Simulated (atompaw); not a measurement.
# Cutoff test, Rh, PAW (atompaw)

atompaw 4.2.0.5 input, output lines left out:

```
Rh 45
GGA-PBE scalarrelativistic loggrid 1500 logderivrange -2 5 176
5 5 4 0 0 0
5 0 0.75
5 1 0.25
4 2 8
0 0 0
c
c
c
c
v
c
c
c
v
c
v
2
2.40 2.25 1.60 1.55
y
0.65
n
y
0.75
n
y
1.1
n
custom polynom vanderbiltortho besselshape
3 -0.5 troulliermartins
2.40
2.40
2.40
2.40
1.95
1.95
```

The pseudo-atom Hamiltonian at the reference potential is diagonalised in spherical Bessel functions j_l(qr) that vanish at 20 bohr, with q² up to the cutoff. All-electron valence levels (Ry): 5s -0.3406, 5p -0.0819, 4d -0.4713.

Task: How do the lowest levels (Ry) of each channel move with the cutoff, and are there ghosts?

Result:

```csv
cutoff (Ry),s #1,s #2,p #1,p #2,d #1,f #1,Σ f·Δε (mRy)
8,-8.0398,-0.3393,-1.5900,-0.0739,0.0211,0.0896,3941.7
15,-10.7354,-0.3404,-3.8492,-0.0818,-0.3501,0.0896,969.7
21,-10.9892,-0.3406,-3.9941,-0.0819,-0.4654,0.0896,47.2
35,-11.0554,-0.3406,-4.0907,-0.0819,-0.4702,0.0896,8.6
45,-11.0563,-0.3406,-4.1075,-0.0819,-0.4711,0.0896,1.3
60,-11.0565,-0.3406,-4.1126,-0.0819,-0.4712,0.0896,0.6
400,-11.0567,-0.3406,-4.1135,-0.0819,-0.4713,0.0896,0.0
```

Result: ghost states, extra bound levels that the all-electron valence spectrum of the same l lacks: s at -150.4 eV, p at -56.0 eV (a true bound ghost makes a file unfit for plane-wave use); 10 mRy is reached at 35 Ry and 1 mRy at 50 Ry.

Timing: the atompaw run behind this took 5.8 s on one thread (processor not recorded).
